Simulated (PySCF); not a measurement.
B(H)2(OH)(HNMe2) (C2H10BNO), SMILES OB.CNC (of its parts, which are bonded in the computed structure), neutral, multiplicity 1.

Geometry: PBE0-D3(BJ)/def2-SVP. The structure was generated by enumeration; whether it is a known compound was not checked.

Vertical ionisation energy (IE) and electron affinity (EA) in eV. Rows of orbital energies are one-electron estimates. Where ΔSCF, EOM or ADC give a negative EA the extra electron is unbound and the value depends on the basis.

| level | IE | EA |
|---|---|---|
| −ε(HOMO), −ε(LUMO), B3LYP/def2-TZVP (PySCF) | 6.77 | -0.35 |
| −ε(HOMO), −ε(LUMO), PBE/def2-TZVP (PySCF) | 5.51 | 0.15 |
